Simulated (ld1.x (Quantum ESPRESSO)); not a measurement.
## What one change does to a pseudopotential (radon, TM)

ld1.x (Quantum ESPRESSO) 7.5 input, shortened:

```
&input
   title='Rn', zed=86., rel=1, dft='PZ', iswitch=3,
   config='[Xe] 4f14 5d10 6s2 6p6'
 /
 &inputp
   pseudotype=2, tm=.true., lloc=0,
   nlcc=.false.
 /
2
6P  2  1   6.00   0.00  2.15  2.15  0.0
6S  1  0   2.00   0.00  1.75  1.75  0.0
 &test
   configts(1)='6s2 6p6'
 /
```

All-electron outer shells of the reference configuration (LDA (PZ), scalar-relativistic, ld1.x):

```tsv
shell	level (eV)	outermost node (bohr)	outermost maximum (bohr)
5p	-127.86	0.45	0.81
5d	-46.39	0.48	0.94
6s	-22.17	0.90	1.64
6p	-7.90	1.04	2.06
```

Change: wave 6p (bound): rc 2.15 bohr becomes 6p (bound): rc 1.96 bohr.

Cutoffs: the cutoffs (Ry, on a coarse ladder) from which the occupation-weighted sum of valence levels, in a spherical-Bessel basis at the reference potential, stays within 10 and 1 mRy of its value at 400 Ry; they do not see the model core or the augmentation charge, which bear on the density cutoff. Errors are all-electron minus pseudo energies relative to the spin-unpolarised reference configuration.

Problem. How do hardness, ghosts and transferability respond?

Solution. The potential gets neither clearly harder nor softer (35 Ry and 60 Ry → 35 Ry and 60 Ry); of the 8 tests that both files solve, the error grows in 1 and shrinks in 0 by more than 15 % and 0.3 meV (median size 16.2 → 16.2 meV); neither file shows a bound ghost.

| quantity | base | changed |
| --- | --- | --- |
| cutoff, loose | 35 Ry | 35 Ry |
| cutoff, tight | 60 Ry | 60 Ry |
| bound ghosts | none | none |
| error for 6s2 6p5, meV [ΔE 11.95 eV] | -1.4 | -1.4 |
| error for 6s2 6p4, meV [ΔE 32.56 eV] | +7.4 | +7.5 |
| error for 6s2 6p3, meV [ΔE 62.56 eV] | +38 | +37 |
| error for 6s2 6p5.5, meV [ΔE 4.94 eV] | -1.6 | -1.5 |
| error for 6s1 6p6, meV [ΔE 27.03 eV] | +5.0 | +6.0 |
| error for 6s2 6p2, meV [ΔE 102.51 eV] | +108 | +106 |
| error for 6s2 6p5 (spin-polarised), meV [ΔE 11.82 eV] | +25 | +25 |
| error for 6s2 6p4 (spin-polarised), meV [ΔE 31.99 eV] | +144 | +143 |

Of two timed runs behind this, the shorter needed 3 s of wall time and the longer 4.1 s, on one thread (processor not recorded).
